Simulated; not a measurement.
## Nudged elastic band run: AlFH5NO

input.yaml

```yaml
crystal:
  periodic: [false, false, false]
  atoms:
    - { symbol: Al, position_ang: [-0.132796, 0.042648, 0.051292] }
    - { symbol: F, position_ang: [-0.161787, -0.941616, 1.450579] }
    - { symbol: "N", position_ang: [1.577177, 0.339471, -0.592269] }
    - { symbol: H, position_ang: [2.320271, -0.287442, -0.279234] }
    - { symbol: H, position_ang: [1.729604, 0.504853, -1.587694] }
    - { symbol: H, position_ang: [-1.421261, 0.134842, -0.858733] }
    - { symbol: O, position_ang: [0.100826, 1.821982, 1.010154] }
    - { symbol: H, position_ang: [1.037052, 1.817741, 0.670121] }
    - { symbol: H, position_ang: [0.147514, 1.732321, 1.977086] }
basis:
  gaussian: { orbitals: cc-pVDZ }
hamiltonian:
  xc: b3lyp
neb:
  order_check: false
  images: 5
  f_tol: 0.05
  max_iterations: 60
  final_atoms:
    - { symbol: Al, position_ang: [-0.13569511, 0.04790367, 0.05132301] }
    - { symbol: F, position_ang: [-0.16387378, -0.93405, 1.45246882] }
    - { symbol: "N", position_ang: [1.57474098, 0.33858681, -0.59223087] }
    - { symbol: H, position_ang: [1.72881724, 0.50381883, -1.58745055] }
    - { symbol: H, position_ang: [2.31912726, -0.28649595, -0.27911614] }
    - { symbol: H, position_ang: [-1.41882912, 0.12461781, -0.86694208] }
    - { symbol: O, position_ang: [0.1023121, 1.82620408, 1.01459102] }
    - { symbol: H, position_ang: [1.03622855, 1.8211449, 0.66864638] }
    - { symbol: H, position_ang: [0.15377188, 1.72306984, 1.98001241] }
  initial_path:
    images:
      - { positions_ang: [[-0.132796, 0.042648, 0.051292], [-0.161787, -0.941616, 1.450579], [1.577177, 0.339471, -0.592269], [2.320271, -0.287442, -0.279234], [1.729604, 0.504853, -1.587694], [-1.421261, 0.134842, -0.858733], [0.100826, 1.821982, 1.010154], [1.037052, 1.817741, 0.670121], [0.147514, 1.732321, 1.977086]] }
      - { positions_ang: [[-0.08688078, 0.02844138, 0.02968137], [-0.1211022, -0.62885927, 1.64237531], [1.61421048, 0.22715125, -0.70714217], [2.26711677, -0.49653434, -0.57946076], [1.86811427, 0.64360656, -1.45967168], [-1.39038787, 0.09009141, -0.84680333], [0.09475984, 1.87155152, 0.88926275], [0.84500148, 1.87771779, 0.97459268], [0.10576801, 1.5516337, 1.89846783]] }
      - { positions_ang: [[-0.04096556, 0.01423475, 0.00807074], [-0.0804174, -0.31610254, 1.83417161], [1.65124396, 0.11483149, -0.82201535], [2.21396255, -0.70562668, -0.87968752], [2.00662454, 0.78236012, -1.33164935], [-1.35951475, 0.04534082, -0.83487366], [0.08869368, 1.92112105, 0.76837149], [0.65295096, 1.93769458, 1.27906436], [0.06402202, 1.3709464, 1.81984966]] }
      - { positions_ang: [[0.00494966, 2.813e-05, -0.01353989], [-0.0397326, -0.00334581, 2.02596792], [1.68827744, 0.00251174, -0.93688852], [2.16080832, -0.91471901, -1.17991428], [2.1451348, 0.92111368, -1.20362703], [-1.32864162, 0.00059024, -0.82294398], [0.08262752, 1.97069057, 0.64748024], [0.46090044, 1.99767137, 1.58353604], [0.02227603, 1.19025909, 1.7412315]] }
      - { positions_ang: [[-0.04193193, 0.01598664, 0.00808108], [-0.08111299, -0.31358054, 1.83480155], [1.65043196, 0.11453676, -0.82200263], [2.0168113, -0.44187306, -1.3157597], [2.20313229, 0.51857714, -0.89545673], [-1.35870412, 0.04193276, -0.83761002], [0.08918905, 1.92252841, 0.7698505], [0.65267648, 1.93882921, 1.27857282], [0.06610798, 1.36786267, 1.82082513]] }
      - { positions_ang: [[-0.08881352, 0.03194516, 0.02970204], [-0.12249339, -0.62381527, 1.64363519], [1.61258647, 0.22656179, -0.70711675], [1.87281427, 0.03097289, -1.45160512], [2.26112978, 0.1160406, -0.58728644], [-1.38876662, 0.08327529, -0.85227605], [0.09575058, 1.87436624, 0.89222076], [0.84445252, 1.87998706, 0.9736096], [0.10993993, 1.54546625, 1.90041877]] }
      - { positions_ang: [[-0.13569511, 0.04790367, 0.05132301], [-0.16387378, -0.93405, 1.45246882], [1.57474098, 0.33858681, -0.59223087], [1.72881724, 0.50381883, -1.58745055], [2.31912726, -0.28649595, -0.27911614], [-1.41882912, 0.12461781, -0.86694208], [0.1023121, 1.82620408, 1.01459102], [1.03622855, 1.8211449, 0.66864638], [0.15377188, 1.72306984, 1.98001241]] }
```

Run as:

```bash
$ dft run input.yaml --threads 2 --pin off --max-ram 3072MiB --backend cpu --events-out ev --progress --plain --runs-dir out
```

Output, in part (warnings, iteration lines, the closing report on the highest movable image, with atoms numbered from 0):

```
NEB end point (image 0): max|allowed force component| = 2.433e-2 eV/Å (the criterion of neb.relax_end_points is 1.000e-2)
NEB end point (image 6): max|allowed force component| = 2.785e-2 eV/Å (the criterion of neb.relax_end_points is 1.000e-2)
NEB iter   1: max|band force component| = 5.547e1 eV/Å  barrier→ = 11.9212 eV  barrier← = 11.9211 eV  Δτ_max = 0.2000 Å  (177 SCF iters)
NEB iter   2: max|band force component| = 4.733e0 eV/Å  barrier→ = 2.8858 eV  barrier← = 2.8857 eV  Δτ_max = 0.2000 Å  (166 SCF iters)
NEB iter   3: max|band force component| = 3.784e0 eV/Å  barrier→ = 1.2912 eV  barrier← = 1.2911 eV  Δτ_max = 0.2000 Å  (148 SCF iters)
NEB iter   4: max|band force component| = 2.132e0 eV/Å  barrier→ = 0.9379 eV  barrier← = 0.9378 eV  Δτ_max = 0.1956 Å  (144 SCF iters)
NEB iter   5: max|band force component| = 8.679e-1 eV/Å  barrier→ = 0.7568 eV  barrier← = 0.7567 eV  Δτ_max = 0.0869 Å  (136 SCF iters)
NEB iter   6: max|band force component| = 9.579e-1 eV/Å  barrier→ = 0.7150 eV  barrier← = 0.7149 eV  Δτ_max = 0.0434 Å  (138 SCF iters)
NEB iter   7: max|band force component| = 1.043e0 eV/Å  barrier→ = 0.6698 eV  barrier← = 0.6697 eV  Δτ_max = 0.0218 Å  (143 SCF iters)
NEB iter   8: max|band force component| = 1.024e0 eV/Å  barrier→ = 0.6410 eV  barrier← = 0.6409 eV  Δτ_max = 0.0435 Å  (144 SCF iters)
NEB iter   9: max|band force component| = 1.001e0 eV/Å  barrier→ = 0.6147 eV  barrier← = 0.6146 eV  Δτ_max = 0.0866 Å  (140 SCF iters)
NEB iter  10: max|band force component| = 9.689e-1 eV/Å  barrier→ = 0.5138 eV  barrier← = 0.5136 eV  Δτ_max = 0.0822 Å  (134 SCF iters)
NEB iter  11: max|band force component| = 6.929e-1 eV/Å  barrier→ = 0.3939 eV  barrier← = 0.3938 eV  Δτ_max = 0.0861 Å  (138 SCF iters)
NEB iter  12: max|band force component| = 4.502e-1 eV/Å  barrier→ = 0.3305 eV  barrier← = 0.3304 eV  CI = image 3  Δτ_max = 0.0866 Å  (134 SCF iters)
NEB iter  13: max|band force component| = 4.634e-1 eV/Å  barrier→ = 0.3203 eV  barrier← = 0.3202 eV  CI = image 3  Δτ_max = 0.0868 Å  (139 SCF iters)
NEB iter  14: max|band force component| = 2.395e-1 eV/Å  barrier→ = 0.3151 eV  barrier← = 0.3150 eV  CI = image 3  Δτ_max = 0.0781 Å  (140 SCF iters)
NEB iter  15: max|band force component| = 1.511e-1 eV/Å  barrier→ = 0.3025 eV  barrier← = 0.3024 eV  CI = image 3  Δτ_max = 0.0605 Å  (140 SCF iters)
NEB iter  16: max|band force component| = 6.797e-2 eV/Å  barrier→ = 0.2954 eV  barrier← = 0.2953 eV  CI = image 3  Δτ_max = 0.0548 Å  (140 SCF iters)
NEB iter  17: max|band force component| = 1.118e-1 eV/Å  barrier→ = 0.2915 eV  barrier← = 0.2914 eV  CI = image 3  Δτ_max = 0.0276 Å  (133 SCF iters)
NEB iter  18: max|band force component| = 7.371e-2 eV/Å  barrier→ = 0.2900 eV  barrier← = 0.2899 eV  CI = image 3  Δτ_max = 0.0552 Å  (131 SCF iters)
NEB iter  19: max|band force component| = 4.137e-2 eV/Å  barrier→ = 0.2876 eV  barrier← = 0.2875 eV  CI = image 3  Δτ_max = 0.0552 Å  (129 SCF iters)
NEB iter  20: max|band force component| = 1.006e-1 eV/Å  barrier→ = 0.2858 eV  barrier← = 0.2857 eV  CI = image 3  Δτ_max = 0.0411 Å  (28 SCF iters)
NEB iter  21: max|band force component| = 4.567e-2 eV/Å  barrier→ = 0.2852 eV  barrier← = 0.2851 eV  CI = image 3  Δτ_max = 0.0172 Å  (141 SCF iters)
NEB iter  22: max|band force component| = 7.615e-2 eV/Å  barrier→ = 0.2856 eV  barrier← = 0.2855 eV  CI = image 3  Δτ_max = 0.0087 Å  (29 SCF iters)
NEB iter  23: max|band force component| = 2.823e-2 eV/Å  barrier→ = 0.2849 eV  barrier← = 0.2848 eV  CI = image 3  Δτ_max = 0.0000 Å  (248 SCF iters)
Total energy: -12936.37708727 eV, -475.4030893660 hartree
Atom 0 at     0.017078     0.012079     0.061045 Å, force     0.009052    -0.016295    -0.026799 eV/Å
Atom 1 at    -0.139083    -0.609858     1.668127 Å, force    -0.000541     0.005995     0.015462 eV/Å
Atom 2 at     1.686267     0.012989    -0.657476 Å, force    -0.012094     0.000658    -0.007916 eV/Å
Atom 3 at     1.951843    -0.690628    -1.344713 Å, force     0.002678     0.006637     0.007215 eV/Å
Atom 4 at     2.221074     0.852861    -0.868670 Å, force     0.001119    -0.004024     0.003364 eV/Å
Atom 5 at    -1.321275    -0.138630    -0.770898 Å, force    -0.000092     0.005319     0.002724 eV/Å
Atom 6 at     0.008385     1.849319     0.956569 Å, force     0.001513     0.004797    -0.005346 eV/Å
Atom 7 at     0.837664     2.353368     0.920386 Å, force     0.001190     0.003836    -0.000972 eV/Å
Atom 8 at    -0.065354     1.523300     1.876932 Å, force    -0.002825    -0.006923     0.012269 eV/Å
Dipole moment:     0.423855     0.796561     0.018300 e Å
```

The run converged. The band force fell under the threshold earlier too, but the program's further tests of the path sent the band on. A vibrational analysis at the climbing image gives one clearly imaginary mode, 310i cm⁻¹: a first-order saddle point.

Final band:

```csv
image,path coordinate (Å),energy (eV)
0,0.00,0.000
1,0.66,0.063
2,1.32,0.206
3,1.98,0.285
4,2.73,0.159
5,3.48,0.037
6,4.22,0.000
```

The run took 3.2 min on 2 threads of Arm Neoverse V1, on a shared host, peak memory 0.16 GiB.
